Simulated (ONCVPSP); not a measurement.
# Ag: ONCV pseudisation with BLYP, scalar-relativistic reference atom.

The input file (ONCVPSP 4.0.1):

```
# ATOM AND REFERENCE CONFIGURATION
# atsym  z   nc   nv     iexc    psfile
  Ag 47.00    6    5  -106131      upf
#
#   n    l    f
    1    0    2.00
    2    0    2.00
    2    1    6.00
    3    0    2.00
    3    1    6.00
    3    2   10.00
    4    0    2.00
    4    1    6.00
    4    2   10.00
    5    0    0.50
    5    1    0.50
#
# PSEUDOPOTENTIAL AND OPTIMIZATION
# lmax
    2
#
#   l,   rc,      ep,       ncon, nbas, qcut
    0    1.80    0.00    4    7    7.90
    1    1.30    0.00    4    7   10.20
    2    1.15    0.00    4    9    8.40
#
# LOCAL POTENTIAL
# lloc, lpopt,  rc(5),   dvloc0
    4    5    1.00    1.00
#
# VANDERBILT-KLEINMAN-BYLANDER PROJECTORs
# l, nproj, debl
    0    2    2.40
    1    2    1.10
    2    2    2.00
#
# MODEL CORE CHARGE
# icmod, fcfact, rcfact
    3    6.00    1.80
#
# LOG DERIVATIVE ANALYSIS
# epsh1, epsh2, depsh
   -5.00    5.00    0.04
#
# OUTPUT GRID
# rlmax, drl
    6.00    0.01
#
# TEST CONFIGURATIONS
# ncnf
    4
# nvcnf
#   n    l    f
    5
    4    0    2.00
    4    1    6.00
    4    2   10.00
    5    0    1.00
    5    1    0.00
#
    5
    4    0    2.00
    4    1    6.00
    4    2   10.00
    5    0    0.00
    5    1    0.00
#
    5
    4    0    2.00
    4    1    6.00
    4    2    9.00
    5    0    0.00
    5    1    0.00
#
    5
    4    0    2.00
    4    1    6.00
    4    2   10.00
    5    0    0.00
    5    1    1.00
#
```

Command:

```bash
oncvpsp.x < Ag.dat > Ag.out
```

Resulting log (shortened: citation, most of the input echo, consistency checks and plot data are left out):

```
ONCVPSP  (Optimized Norm-Conservinng Vanderbilt PSeudopotential)
scalar-relativistic version 4.0.1

#   n    l    f        energy (Ha)
    1    0    2.00    -9.3107217E+02
    2    0    2.00    -1.3711821E+02
    2    1    6.00    -1.2300642E+02
    3    0    2.00    -2.5156817E+01
    3    1    6.00    -2.0523055E+01
    3    2   10.00    -1.3212230E+01
    4    0    2.00    -3.5284049E+00
    4    1    6.00    -2.1870813E+00
    4    2   10.00    -3.0791085E-01
    5    0    0.50    -1.9072177E-01
    5    1    0.50    -4.7116366E-02

Reference configufation results
  iterations    39
  all-electron total energy (Ha)   -5.31654817D+03

Begin loop to  construct optimized pseudo wave functions
and semi-local pseudopoentials for all angular momenta

Calculating optimized projector #   1

 for l=   0

    Fraction of norm inside rc  0.988885
    Optimizing pswf for qcut=   7.91 a_B^-1,  ecut=  31.29 Ha
    Residual kinetic energy error=  9.96D-08 Ha

    Energy error per electron        Cutoff
         Ha          eV             Ha
         0.01000     0.27211        7.04
         0.00100     0.02721       16.27
         0.00010     0.00272       21.46
         0.00001     0.00027       24.93

Calculating optimized projector #   2

 for l=   0

    Fraction of norm inside rc  0.106493
    Optimizing pswf for qcut=   7.91 a_B^-1,  ecut=  31.29 Ha
    Residual kinetic energy error=  3.63D-07 Ha

    Energy error per electron        Cutoff
         Ha          eV             Ha
         0.01000     0.27211        5.63
         0.00100     0.02721       16.29
         0.00010     0.00272       22.33
         0.00001     0.00027       26.37

Calculating optimized projector #   1

 for l=   1

    Fraction of norm inside rc  0.817544
    Optimizing pswf for qcut=  10.19 a_B^-1,  ecut=  51.92 Ha
    Residual kinetic energy error=  3.98D-06 Ha

    Energy error per electron        Cutoff
         Ha          eV             Ha
         0.01000     0.27211       24.81
         0.00100     0.02721       36.73
         0.00010     0.00272       43.79
         0.00001     0.00027       49.37

Calculating optimized projector #   2

 for l=   1

    Fraction of norm inside rc  0.012057
    Optimizing pswf for qcut=  10.19 a_B^-1,  ecut=  51.92 Ha
    Residual kinetic energy error=  4.33D-07 Ha

    Energy error per electron        Cutoff
         Ha          eV             Ha
         0.01000     0.27211        8.43
         0.00100     0.02721       14.06
         0.00010     0.00272       34.49
         0.00001     0.00027       43.26

   Wellstate for l =  2  n =  5
     eigenvalue =   1.6921
     asymptotic potential =   2.1921
     half-point radius =  2.4945

Calculating optimized projector #   1

 for l=   2

    Fraction of norm inside rc  0.408476
    Optimizing pswf for qcut=   8.39 a_B^-1,  ecut=  35.23 Ha
    Residual kinetic energy error=  4.98D-04 Ha

    Energy error per electron        Cutoff
         Ha          eV             Ha
         0.01000     0.27211       25.64
         0.00100     0.02721       33.12
         0.00010     0.00272       64.08
         0.00001     0.00027      218.58

Calculating optimized projector #   2

 for l=   2

    Fraction of norm inside rc  0.139023
    Optimizing pswf for qcut=   8.39 a_B^-1,  ecut=  35.23 Ha
    Residual kinetic energy error=  5.88D-04 Ha

    Energy error per electron        Cutoff
         Ha          eV             Ha
         0.01000     0.27211       25.72
         0.00100     0.02721       33.60
         0.00010     0.00272       41.11
         0.00001     0.00027       80.77

Construct Vanderbilt / Kleinmman-Bylander projectors

B matrix Hermiticity error, ll=   0
   1   2    3.9592E-04

  Orthonormal projector coefficients  1.3202E+01  2.2222E+00

B matrix Hermiticity error, ll=   1
   1   2    1.3597E-04

  Orthonormal projector coefficients  1.1523E+01  1.7610E+00

B matrix Hermiticity error, ll=   2
   1   2    3.1002E-04

  Orthonormal projector coefficients  3.9314E+00  1.5026E+00

Model core correction analysis
  based on d2Exc/dn_idn_j

d2excae - all-electron derivatives

   -3.269472D-02   -2.939366D-02   -1.838635D-02   -1.753555D-03
   -5.608483D-04
   -2.939378D-02   -2.759134D-02   -1.900257D-02   -2.211887D-03
   -6.496903D-04
   -1.838650D-02   -1.900266D-02   -1.793483D-02   -7.355014D-03
   -2.890558D-03
   -1.753524D-03   -2.211744D-03   -7.354018D-03   -2.413443D-02
   -1.845293D-02
   -5.608539D-04   -6.496714D-04   -2.889076D-03   -1.842780D-02
   -2.655293D-02

d2excps - pseudofunction derivatives with no core correction

   -5.321995D-02   -3.207327D-02   -1.823997D-02   -3.285132D-03
   -7.074986D-04
   -3.207541D-02   -3.048181D-02   -2.062185D-02   -2.394309D-03
   -7.313826D-04
   -1.824074D-02   -2.062200D-02   -1.890716D-02   -7.363483D-03
   -2.928543D-03
   -3.285745D-03   -2.394175D-03   -7.362487D-03   -2.423700D-02
   -1.846029D-02
   -7.075709D-04   -7.313688D-04   -2.927061D-03   -1.843516D-02
   -2.655585D-02

rms 2nd derivative error    4.266491E-03

rmatch, rhocmatch    0.6078   26.5880

Teter function model core charge with specified parameters

d2excps - pseudofunction derivatives with core correction

   -2.194947D-02   -1.934911D-02   -1.288327D-02   -1.406470D-03
   -3.965089D-04
   -1.934908D-02   -2.080300D-02   -1.560470D-02   -1.805163D-03
   -5.306721D-04
   -1.288325D-02   -1.560470D-02   -1.595590D-02   -7.146746D-03
   -2.837506D-03
   -1.406420D-03   -1.805011D-03   -7.145746D-03   -2.409789D-02
   -1.843980D-02
   -3.965054D-04   -5.306488D-04   -2.836023D-03   -1.841467D-02
   -2.654959D-02

rms 2nd derivative error    4.250443E-03

Pseudoatom total energy -148.718291

Diagnostic tests using Vanderbilt-Kleinman-Bylander pseudopotentials
  1 or more projectors used as specified by nproj input data

   l    rcore       rmatch      e in        delta e   norm test  slope test

   0   1.8055409   1.8603611  -3.5284049   0.0000028   1.0002329   1.0002041
   0   1.8055409   1.8603611  -0.1907218   0.0000012   1.0000237   1.0000176

   1   1.3071228   1.3468098  -2.1870813  -0.0000114   1.0001852   1.0002061
   1   1.3071228   1.3468098  -0.0471164   0.0000025   1.0001039   1.0000861

   2   1.1528128   1.1878147  -0.3079109   0.0000193   1.0001230   1.0001688
   2   1.1528128   1.1878147   1.6920891   0.0000336   1.0003766   1.0003766

 Testing for bound ghosts
   n   l    E NL Schr. Eq   E Basis Diag.   E Cutoff

   1   0       -3.528402       -3.528401     58.81
   2   0       -0.190721       -0.159171     58.81

   2   1       -2.187093       -2.187034    130.60
   3   1       -0.047114        0.304540    130.60

   3   2       -0.307892       -0.284888    332.82

 Testing for highly-localized positive-energy ghosts
       l    <radius>/rc     E Basis Diag.   E Cutoff

       0        0.906730        4.948362     58.81  WARNING - GHOST(+)

Test configuration 0

   n   l     f        eae           eps        diff
   1   0  2.0000 -931.07217490
   2   0  2.0000 -137.11820681
   2   1  6.0000 -123.00642327
   3   0  2.0000  -25.15681699
   3   1  6.0000  -20.52305534
   3   2 10.0000  -13.21223009
   4   0  2.0000   -3.52840491   -3.52840215    2.76D-06
   4   1  6.0000   -2.18708126   -2.18709270   -1.14D-05
   4   2 10.0000   -0.30791085   -0.30789159    1.93D-05
   5   0  0.5000   -0.19072177   -0.19072052    1.25D-06
   5   1  0.5000   -0.04711637   -0.04711383    2.54D-06

    Total energies and differences
      AE_ref= -5.31654817D+03  AE_tst= -5.31654817D+03  dif=  0.00D+00
      PS_ref= -1.48718291D+02  PS_tst= -1.48718291D+02  dif= -1.17D-12
      PSP excitation error=  1.17D-12

Test configuration 1

   n   l     f        eae           eps        diff
   1   0  2.0000 -931.03375741
   2   0  2.0000 -137.08088855
   2   1  6.0000 -122.96906563
   3   0  2.0000  -25.11903003
   3   1  6.0000  -20.48527549
   3   2 10.0000  -13.17455310
   4   0  2.0000   -3.48957159   -3.48909945    4.72D-04
   4   1  6.0000   -2.14797242   -2.14790517    6.73D-05
   4   2 10.0000   -0.26956901   -0.26958733   -1.83D-05
   5   0  1.0000   -0.16366782   -0.16363087    3.69D-05

    Total energies and differences
      AE_ref= -5.31654817D+03  AE_tst= -5.31661779D+03  dif= -6.96D-02
      PS_ref= -1.48718291D+02  PS_tst= -1.48787917D+02  dif= -6.96D-02
      PSP excitation error=  4.46D-06

Test configuration 2

   n   l     f        eae           eps        diff
   1   0  2.0000 -931.33738780
   2   0  2.0000 -137.38053798
   2   1  6.0000 -123.26893722
   3   0  2.0000  -25.41998162
   3   1  6.0000  -20.78621522
   3   2 10.0000  -13.47514591
   4   0  2.0000   -3.79390715   -3.79453462   -6.27D-04
   4   1  6.0000   -2.45331696   -2.45345253   -1.36D-04
   4   2 10.0000   -0.57269091   -0.57263072    6.02D-05

    Total energies and differences
      AE_ref= -5.31654817D+03  AE_tst= -5.31632853D+03  dif=  2.20D-01
      PS_ref= -1.48718291D+02  PS_tst= -1.48498589D+02  dif=  2.20D-01
      PSP excitation error= -6.25D-05

Test configuration 3

psatom: WARNING lschvkbb convergence error n,l,iter=   3   1   4
ea(ii),et,emin,emax -5.139206E-02 -5.653127E-02 -5.653127E-02 -5.653127E-02
run_config: WARNING for fully non-local PS atom, stg. 1
 WARNING no output for configuration 4

Test configuration 4

   n   l     f        eae           eps        diff
   1   0  2.0000 -931.10513693
   2   0  2.0000 -137.15012507
   2   1  6.0000 -123.03837048
   3   0  2.0000  -25.18920345
   3   1  6.0000  -20.55543350
   3   2 10.0000  -13.24451023
   4   0  2.0000   -3.56174587   -3.56228046   -5.35D-04
   4   1  6.0000   -2.22065010   -2.22076125   -1.11D-04
   4   2 10.0000   -0.34059391   -0.34054676    4.72D-05
   5   1  1.0000   -0.06131286   -0.06131425   -1.39D-06

    Total energies and differences
      AE_ref= -5.31654817D+03  AE_tst= -5.31647436D+03  dif=  7.38D-02
      PS_ref= -1.48718291D+02  PS_tst= -1.48644457D+02  dif=  7.38D-02
      PSP excitation error= -2.38D-05
```

The run took about 6 s on one core of a shared server CPU.
